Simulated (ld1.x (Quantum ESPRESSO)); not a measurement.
**uranium (U) RRKJ: all-electron and pseudo phase curves**

U, norm-conserving RRKJ (Kleinman–Bylander form), made with ld1.x (Quantum ESPRESSO) 7.5 (revPBE, scalar-relativistic). Core [Xe] 4f14 5d10, reference 5f3 6s2 6p6 6d1 7s1 7p0 (charge +1). Waves: 6s (bound): rc 1.55 bohr; 6p (bound): rc 2.80 bohr; 5f (bound): rc 1.45 bohr; 6d (bound): rc 2.95 bohr. Local part: the d channel. Core correction: Bessel-smoothed model core inside 1.35 bohr. rho0 = 0.01.

Occupied shells without a wave of their own: 7s. They enter only through the test configuration that unscreens the potential, and ld1.x also counts them in the model core charge.

The phase is arctan(r·u′/u) with u = r·R(r), unwrapped; energies in Ry, scanned from -6 to 5 Ry. A pole is an energy at which the radial function vanishes at the test radius. The pseudo phase is shifted by a multiple of π to meet the all-electron one at the reference energy, and phase errors are pseudo minus all-electron; the curves can meet again beyond the range given. Levels narrower than the energy grid can be missing from the lists of poles.

Question: For each channel, where are the poles, and over which energies does the pseudopotential scatter like the atom?

Answer:

| channel | radius (bohr) | reference energy (Ry) | poles, all-electron | poles, pseudo | unbroken range about the reference energy with phases within 0.05 rad | phase error 1 Ry above the reference energy (rad) |
| --- | --- | --- | --- | --- | --- | --- |
| s | 3.19 | -3.96 | -3.92, 1.53 | -3.92, 0.01, 2.83 | below -1.3 | -0.001 |
| p | 3.19 | -2.15 | -1.98, 3.15 | -1.99, 2.57 | below -0.2 | -0.006 |
| d | 3.19 | -0.57 | 0.23 | 0.22, 4.99 | below 1.7 | -0.004 |
| f | 3.19 | -0.69 | -0.60, 3.05 | -0.60, 3.58 | below 0.6 | +0.022 |

The potential misses its own reference levels by up to 1.2 eV, so it is not fit for use. ld1.x takes every shell without a wave as core, so the model core holds the 7s electrons as well and exchange and correlation see them twice. This cancels in the reference configuration, but the file is broken for other ones, and its errors say nothing about a proper core correction.

Phases in the p channel:

```csv
E (Ry),all-electron,pseudo
-6.00,1.427,1.427
-5.48,1.419,1.418
-4.96,1.407,1.407
-4.44,1.393,1.393
-3.92,1.374,1.373
-3.40,1.343,1.342
-2.88,1.277,1.276
-2.36,0.694,0.688
-1.84,-1.652,-1.654
-1.32,-1.776,-1.780
-0.80,-1.872,-1.884
-0.28,-2.034,-2.075
0.24,-2.501,-2.740
0.76,-3.795,-4.079
1.28,-4.370,-4.474
1.80,-4.548,-4.611
2.32,-4.634,-4.685
2.84,-4.688,-4.739
3.36,-4.728,-4.790
3.88,-4.765,-4.852
4.40,-4.803,-4.956
4.92,-4.852,-5.260
```

The run behind this needed 2.8 s (wall time) on one thread (processor not recorded).
